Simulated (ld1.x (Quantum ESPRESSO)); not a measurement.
# ytterbium (Yb): RRKJ pseudisation with LDA (PZ), scalar-relativistic reference atom.

The input file (ld1.x (Quantum ESPRESSO) 7.5):

```
&input
   title='Yb', zed=70., rel=1, dft='PZ', iswitch=3,
   config='[Xe] 4f14 5d0 6s2 6p0',
   nld=4, rlderiv=3.75, eminld=-6.0, emaxld=5.0, deld=0.02
 /
 &inputp
   pseudotype=2, tm=.false., rho0=0.01, lloc=2,
   nlcc=.false.,
   file_pseudopw='Yb.UPF', file_wfcaegen='ae.wfc', file_wfcncgen='nc.wfc', file_beta='beta', file_chi='chi'
 /
4
5S  1  0   2.00   0.00  1.80  1.80  0.0
5P  2  1   6.00   0.00  1.65  1.65  0.0
4F  4  3  14.00   0.00  1.05  1.05  0.0
5D  3  2   0.00   0.00  3.45  3.45  0.0
 &test
   configts(1)='4f14 5s2 5p6 5d0 6s2 6p0'
 /
```

Command:

```bash
ld1.x < Yb.in > Yb.out
```

Resulting log (shortened: banner, matrices, multipoles, cross overlaps and the repeated all-electron block are left out):

```
[... start of the log left out ...]
      Wfc   5S  rcut= 1.780  Estimated cut-off energy=       16.93 Ry
      Using 4 Bessel functions for this wfc, rho(0) = 0.010
      This function has    0 nodes for 0 < r <    1.780

      Wfc   5P  rcut= 1.651  Estimated cut-off energy=       65.55 Ry
      This function has    0 nodes for 0 < r <    1.651

      Wfc   4F  rcut= 1.053  Estimated cut-off energy=      267.51 Ry
      This function has    0 nodes for 0 < r <    1.053

     ------------------- End of pseudopotential generation -------------------

     Computing logarithmic derivative in   3.74445

       Warning: n=4, l=3 expected 0 nodes, found 1
       Setting wfc to zero for this iteration
       (This warning will only be printed once per wavefunction)

       Warning: n=1, l=0 expected 0 nodes, found 1
       Setting wfc to zero for this iteration
       (This warning will only be printed once per wavefunction)

       Warning: n=2, l=1 expected 0 nodes, found 1
       Setting wfc to zero for this iteration
       (This warning will only be printed once per wavefunction)

       Warning: n=2, l=0 expected 1 nodes, found 2
       Setting wfc to zero for this iteration
       (This warning will only be printed once per wavefunction)

 %%%%%%%%%%%%%%%%%%%%%%%%%%%%%%%%%%%%%%%%%%%%%%%%%%%%%%%%%%%%%%%%%%%%%%%%%%%%%%
     Error in routine run_pseudo (1):
     Errors in PS-KS equation
 %%%%%%%%%%%%%%%%%%%%%%%%%%%%%%%%%%%%%%%%%%%%%%%%%%%%%%%%%%%%%%%%%%%%%%%%%%%%%%

     stopping ...
```

The run stopped because the pseudo-atom solver did not find the valence states with the expected number of nodes, which is the usual sign of a ghost state.

The run took about 0.53 s on one core of a shared server CPU.
